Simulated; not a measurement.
Zn, configuration [Ar] 3d10 4s2 (the NIST ground configuration). All-electron calculation, Dirac Kohn-Sham, LDA (Slater exchange, Perdew-Wang correlation), spin-unpolarised, spherical densities, point nucleus. Program: a radial shooting solver on a logarithmic mesh with Libxc functionals.

Spin-orbit splittings of the eigenvalues, e(l+1/2) - e(l-1/2), with zeta = 2 splitting/(2l+1) and mean radii in bohr:

| shell | occ. | splitting (eV) | zeta (eV) | <r> j=l-1/2 | <r> j=l+1/2 |
|---|---|---|---|---|---|
| 2p | 6 | 23.82 | 15.88 | 0.1961 | 0.1995 |
| 3p | 6 | 3.079 | 2.052 | 0.7067 | 0.7177 |
| 3d | 10 | 0.3580 | 0.1432 | 0.9068 | 0.9155 |
| 4p | 0 | 0.06640 | 0.04427 | 4.098 | 4.178 |

Run time: the run behind this took 0.13 s (wall time) on one thread (processor not recorded).
